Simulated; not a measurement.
Fm LX, 41 electrons, occupied as [Kr] 4d5. Method: Dirac Kohn-Sham, PBE, spin-unpolarised, spherical densities, point nucleus; open shells are shared between the two j in proportion to 2j + 1; computed with a radial shooting solver on a logarithmic mesh with Libxc functionals.

Normalised radial functions P(r) = r R(r) (large component), r in bohr:

```
   r/bohr * 3d5/2 (the largest magnitude, 2.91, reaches the edge; | marks zero)
0.0008291 *
 0.001063 *
 0.001373 *
 0.001759 *
 0.002272 *
 0.002911 *
 0.003731 *
 0.004819 *
 0.006176 *
 0.007978 |*
  0.01022 |*
  0.01321 | *
  0.01692 |   *
  0.02169 |     *
  0.02801 |          *
   0.0359 |                 *
  0.04637 |                           *
  0.05942 |                                      *
  0.07676 |                                                *
  0.09836 |                                                      *
    0.126 |                                                   *
   0.1628 |                                        *
   0.2086 |                        *
   0.2695 |          *
   0.3454 |  *
   0.4461 |*
   0.5717 *
   0.7326 *
   0.9464 *
    1.213 *
```

3d5/2: eigenvalue -7667.1 eV, 0 radial nodes, <r> = 0.125 bohr, 90 % of the charge inside 0.191 bohr.

Cost: the calculation behind this took 0.12 s on one thread (processor not recorded).
